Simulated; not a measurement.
Computed with an electronic-structure code on PBE0-D4/def2-TZVP structures; ΔE is electronic, products minus reactants. CCSD(T)/CBS adds triple-zeta CCSD(T) − MP2 to the extrapolated MP2 energy (def2 sets, frozen cores). This one scheme is used for every species. DFT in def2-TZVPP. B3LYP here is the variant with VWN-RPA as its local correlation; programs differ in this. Each species was taken in one conformer, which may not be the lowest. Close contacts that the SMILES don't draw, and that count in the energies: Cl···Al 2.53 Å in `[AlH2][SiH2][SiH2]Cl`.

Consider the cleavage of the Si–Si bond: `[AlH2][SiH2][SiH2]Cl` + `F[Si](F)(S)Cl` → `F[Si](F)(Cl)S[SiH2]Cl` + `[AlH2][SiH3]`.

```
             level  ΔE (kJ/mol)  difference from CCSD(T)/CBS
            PBE-D4        -17.8                         13.6
         r2SCAN-D4        -26.3                          5.1
          B3LYP-D4        -35.5                         -4.1
           ωB97X-V        -31.2                          0.2
            B2PLYP        -34.5                         -3.1
              PBE0        -20.1                         11.3
             B3LYP        -32.3                         -0.9
     HF/def2-TZVPP        -53.6                        -22.2
SCS-MP2/def2-TZVPP        -39.4                         -8.0
     HF/def2-QZVPP        -54.2                        -22.8
       CCSD(T)/CBS        -31.4                            0
```

Largest T1 diagnostic among the species: 0.012.

In def2-TZVPP, CCSD(T) changes the Hartree–Fock value by +24.5 kJ/mol (the triples alone add +3.1 kJ/mol) and MP2 changes it by +16.8 kJ/mol. The D4 term adds −3.2 kJ/mol with B3LYP and −2.2 kJ/mol with PBE0; it sums over pairs of atoms, weighted by their polarisabilities, and B3LYP, whose exchange is more repulsive, gets the larger term.

CCSD(T)/CBS has its own doubt, a few kJ/mol and more with outer-core shells, so smaller differences from it don't rank the levels.

Wall times of runs on species here (6 to 10 atoms): PBE-D4/def2-TZVPP single point (4 runs), 1.7 to 6.5 s each on 2 threads, plus one NVIDIA H100 GPU for one of the runs; r2SCAN-D4/def2-TZVPP single point (4 runs), 2.5 to 8 s each on 2 threads, plus one NVIDIA H100 GPU for one of the runs; MP2/def2-QZVPP single point (3 runs), 12 to 30 s each on 2 threads, plus one NVIDIA H100 GPU for one of the runs; PBE0-D4/def2-TZVP vibrational analysis (3 runs), 44 s to 3.6 min each on 2 threads. They ran on AMD EPYC 7R13 or Arm Neoverse V2 (where recorded). Some hosts and some GPUs were shared, and the program was a development build.
